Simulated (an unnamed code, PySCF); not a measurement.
Isomers of CH6N2Si. Gas-phase values, no solvent. One relaxed conformer stands for each flexible species; it need not be the lowest. Strings in code marks are SMILES.

Quantity: electronic energy of isomers of CH6N2Si relative to `C=N[SiH2]N`, in kcal/mol. The restricted reference of `N/C=[SiH]\N` is unstable towards unrestricted orbitals.

Level 1: B3LYP-D3(BJ)/def2-TZVP // PBE0-D4/def2-TZVP (PySCF)
Level 2: PBE-D3(BJ)/def2-TZVP // PBE0-D4/def2-TZVP (PySCF)
Level 3: PBE0-D4/def2-TZVP (PySCF)
Level 4: HF/cc-pVTZ // PBE0-D4/def2-TZVP (unnamed code)

```csv
species,level 2,level 3,level 4
`N/C=[SiH]\N`,25.2,29.8,47.6
`C1N[SiH2]N1`,8.17,5.81,13.5
```

Q: What does level 1 give for each?

A: 
- `N/C=[SiH]\N`: 32.4
- `C1N[SiH2]N1`: 12.1
